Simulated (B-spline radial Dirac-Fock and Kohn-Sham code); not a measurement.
The free curium atom: differential elastic cross section for electrons at 1.78 keV

Level of theory: relativistic (Dirac) partial waves in the static field of the Dirac-Fock atom with Furness-McCarthy exchange, without polarisation or absorption potentials; an atomic code on a B-spline grid.

Input file task.json (cfg lists n, l and occupation; rrms is the nuclear radius in fm):

```json
{"items": [{
  "Z": 96,
  "q": 0,
  "cfg": [[1, 0, 2], [2, 0, 2], [2, 1, 6], [3, 0, 2], [3, 1, 6], [3, 2, 10], [4, 0, 2], [4, 1, 6], [4, 2, 10], [4, 3, 14], [5, 0, 2], [5, 1, 6], [5, 2, 10], [5, 3, 7], [6, 0, 2], [6, 1, 6], [6, 2, 1], [7, 0, 2]],
  "A": 247,
  "rrms": 5.8153,
  "do": "elastic",
  "energies": [[1780.0, 0]],
  "theta": [0, 10, 20, 30, 40, 50, 60, 70, 80, 90, 100, 110, 120, 130, 140, 150, 160, 170, 180]
}]}
```

Launch: `python xray2_run.py task.json out`

| θ (°) | dσ/dΩ (Å²/sr) | Sherman function |
| --- | --- | --- |
| 0 | 115 | 0.000 |
| 10 | 4.24 | -0.003 |
| 20 | 0.589 | 0.008 |
| 30 | 0.211 | 0.031 |
| 40 | 0.0955 | -0.023 |
| 50 | 0.0496 | -0.122 |
| 60 | 0.0372 | -0.033 |
| 70 | 0.0343 | 0.153 |
| 80 | 0.0230 | 0.268 |
| 90 | 0.00725 | 0.184 |
| 100 | 0.00761 | -0.514 |
| 110 | 0.0283 | -0.170 |
| 120 | 0.0433 | -0.036 |
| 130 | 0.0287 | 0.050 |
| 140 | 0.00291 | 0.136 |
| 150 | 0.0184 | -0.220 |
| 160 | 0.102 | -0.074 |
| 170 | 0.209 | -0.029 |
| 180 | 0.258 | 0.000 |

The total elastic cross section is 2.99 Å², the first transport cross section 0.476 Å² and the second, weighted with (3/2) sin²θ, 0.467 Å². The mean deflection is ⟨1 − cos θ⟩ = 0.159, and 6.7 % of the collisions scatter beyond 90°.

On this grid of angles the cross section has minima near 90°, 140°, from interference among the few low partial waves with large phase shifts.

Values without a named source are computed, but for edge energies of neutral atoms, which are taken from tables.
